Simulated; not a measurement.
Input:

Input:
```yaml
crystal:
  periodic: [false, false, false]
  atoms:
    - {symbol: C, position_ang: [-1.02295599, 0.16202151, -0.18222466]}
    - {symbol: S, position_ang: [0.50216921, -0.03524627, 0.06037744]}
    - {symbol: H, position_ang: [-1.89697145, -0.40818871, 0.12730887]}
basis:
  gaussian:
    orbitals: def2-TZVP
hamiltonian:
  xc: {name: PBE0}
magnetization: {spin_polarized: true, initial_magnetization: 1}
```

Predict the final energy.

-436.64406 Eh (PBE0/def2-TZVP). The basis has 74 functions.

It need not be the lowest isomer of its formula.
